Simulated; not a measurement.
Q: Coulomb parameter of the 3d shell of the nickel ion Ni3+ in the model configuration [Ar] 3d6 4s1, as a second difference U = [E(n + 0.5) + E(n - 0.5) - 2 E(n)] / (0.5)^2 with all orbitals relaxed. "Bare": the charge of the atom changes with n. "Screened": the 4s shell takes up the change at fixed total charge, which measures U(3d,3d) + U(4s,4s) - 2 U(3d,4s). Method: scalar-relativistic Kohn-Sham, r2SCAN, spin-unpolarised, spherical densities, finite nucleus; meta-GGA in the generalised Kohn-Sham scheme; Fermi nuclear charge, rms radius 3.7757 fm; computed with a radial shooting solver on a logarithmic mesh with Libxc functionals. Estimate both.

A: U(bare) = 21.305 eV, U(screened by 4s) = 4.900 eV, against the Slater integral F0(3d,3d) = 29.408 eV with frozen orbitals.

Cost: 5 timed runs behind this took 0.06 s of wall time each, on one thread (processor not recorded).
